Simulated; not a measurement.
These are the eigenvalues of the occupied orbitals of an atom or ion with whole-number occupations (hartree). All-electron calculation, scalar-relativistic Kohn-Sham, LDA (Slater exchange, Perdew-Wang correlation), spin-unpolarised, spherical densities, point nucleus. Program: a radial shooting solver on a logarithmic mesh with Libxc functionals.

1s: -5251.968
2s: -1015.517
2p: -814.4725
3s: -263.6200
3p: -208.9504
3d: -167.9525
4s: -70.88231
4p: -53.11485
4d: -37.50810
4f: -21.71225
5s: -16.95811
5p: -11.24258
5d: -5.88654
6s: -3.03774
6p: -1.69765
5f: -1.02261
7p: -0.45930

Which element is it, and in what charge state? The configuration may be excited.

Answer. Z = 100, fermium, charge +2: Fm2+ in [Rn] 5f11 7p1. The list shows which subshells hold electrons but not how many an open one holds; the 1s level, -5252 hartree, gives Z - s = 102.5 by -(Z - s)^2/2, which with screening and relativity narrows Z to a few neighbours, and the depths of the outer levels then fix element, charge and occupations together.

The calculation behind this took 0.24 s (wall time) on one thread (processor not recorded).
